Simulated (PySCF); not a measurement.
From one molecule to another.

First species: C₅H₄F₂.
Geometry (GFN2-xTB, Å), atoms numbered from 1 in this order:
```xyz
11
C5H4F2 angstrom
C     -1.0096    2.2495    0.2008
C     -0.4487    1.1924    0.1098
C      0.2174   -0.0512    0.0007
C      1.5441   -0.1652    0.0220
F      2.3524    0.8933    0.1488
C     -0.6737   -1.2542   -0.1476
F      0.0496   -2.4117   -0.2495
H     -1.4922    3.1775    0.2804
H      2.0821   -1.0975   -0.0589
H     -1.3327   -1.3585    0.7232
H     -1.2832   -1.1718   -1.0559
```

Second species: C5H4F2.
SMILES with atom numbers: `[CH:1]#[C:2][C@@:3]1([F:4])[CH2:5][C@H:6]1[F:7]` (hydrogens: H8 on C1; H9, H10 on C5; H11 on C6)

Levels: PBE0/def2-SVPD for dipole moment, HOMO energy, LUMO energy, HOMO–LUMO gap, static isotropic polarisability and electronic spatial extent ⟨r²⟩ about the centre of nuclear charge; TDDFT PBE0/def2-SVPD for lowest singlet excitation; TDA PBE0/def2-SVPD for lowest triplet excitation (Tamm–Dancoff); GFN2-xTB for rotational constant A and rotational constant C. Geometries: GFN2-xTB. Each species is one conformer at its optimised geometry, gas phase, non-relativistic unless stated. Electronic properties by PySCF.

Dipoles, sizes and rotational constants follow the conformer. The torsions of the flexible species, by atom-mapped SMILES:
- `[CH:1]#[C:2]/[C:3](=[CH:4]\[F:5])[CH2:6][F:7]`: C2–C3–C6–F7 180°

| property | column X | column Y |
| --- | --- | --- |
| dipole moment | 1.30 D | 1.45 D |
| HOMO energy | -7.79 eV | -7.28 eV |
| LUMO energy | -0.17 eV | -1.01 eV |
| HOMO–LUMO gap | 7.62 eV | 6.27 eV |
| lowest singlet excitation | 5.77 eV | 5.70 eV |
| lowest triplet excitation (Tamm–Dancoff) | 5.14 eV | 3.49 eV |
| static isotropic polarisability | 57.0 au | 61.5 au |
| electronic spatial extent ⟨r²⟩ about the centre of nuclear charge | 681 bohr² | 815 bohr² |
| rotational constant A | 3.373 GHz | 3.366 GHz |
| rotational constant C | 1.784 GHz | 1.299 GHz |

Question: Which column belongs to which species?

Answer: Column X is the second species and column Y the first. The first has 11 atoms and 52 electrons, the second 11 and 52.

Question: How does each property change from the first species to the second?

Answer: dipole moment -0.15 D; HOMO energy -0.51 eV; LUMO energy +0.84 eV; HOMO–LUMO gap +1.35 eV; lowest singlet excitation +0.07 eV; lowest triplet excitation (Tamm–Dancoff) +1.65 eV; static isotropic polarisability -4.5 au; electronic spatial extent ⟨r²⟩ about the centre of nuclear charge -134 bohr²; rotational constant A +0.007 GHz; rotational constant C +0.485 GHz.

On the first: The vertical singlet–triplet gap S1 − T1 is 2.21 eV (TDDFT singlet less Tamm–Dancoff triplet; S1: HOMO−1→LUMO, weight 0.93; T1: HOMO→LUMO, weight 0.96). In atomic units the dipole is 0.57 e·bohr (1 au = 2.5417 D).

On the second: S1 lies 1.85 eV below the HOMO–LUMO gap; its leading configuration is HOMO→LUMO, weight 0.95. The dipole matches unit charges of opposite sign 0.27 Å apart (1 e·Å = 4.8032 D).

Of two timed runs behind this (TDDFT PBE0/def2-SVPD; inputs of 11 atoms), the shorter needed 40 s of wall time and the longer 47 s, on one thread of Arm Neoverse N1. The hosts were shared with other jobs, which can slow a run.
